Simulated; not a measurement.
Isolated molecules relaxed with PBE0-D4/def2-TZVP; ΔE leaves out vibrations. CBS: MP2 limit from def2 TZ/QZ plus the TZ coupled-cluster correction, frozen cores. DFT in def2-TZVPP. For Ge outer-core shells are correlated without core-valence functions, which leaves a few kJ/mol of doubt a bond. Scalar relativity is left out up to krypton. Each species was taken in one conformer, which may not be the lowest.

`C=CC(O)F` + `[NH2][GeH3]` → `C=C[NH][GeH3]` + `OCF`  (substitution at a C–C bond)

Is it downhill or uphill in electronic energy at CCSD(T)/CBS, and by how much? (Estimate.)

Computed: Uphill: ΔE = +21.7 kJ/mol.

What do these levels give: r2SCAN-D4, PBE0-D4, SCS-MP2/def2-TZVPP, CCSD(T)/def2-TZVPP, HF/def2-QZVPP, CCSD/CBS(def2)? (Best estimate.)

The calculation gave: r2SCAN-D4 15.0, PBE0-D4 12.9, SCS-MP2/def2-TZVPP 17.9, CCSD(T)/def2-TZVPP 21.3, HF/def2-QZVPP 15.9, CCSD/CBS(def2) 21.6 kJ/mol.

Largest T1 diagnostic among the species: 0.012.

Wall-clock times of runs on species here: CCSD(T)/def2-TZVPP single point (4 runs), 7.5 s to 2.4 min each. They ran on 2 to 4 threads of Arm Neoverse V1 or Arm Neoverse V2 (where recorded). Some shared hosts; development build.
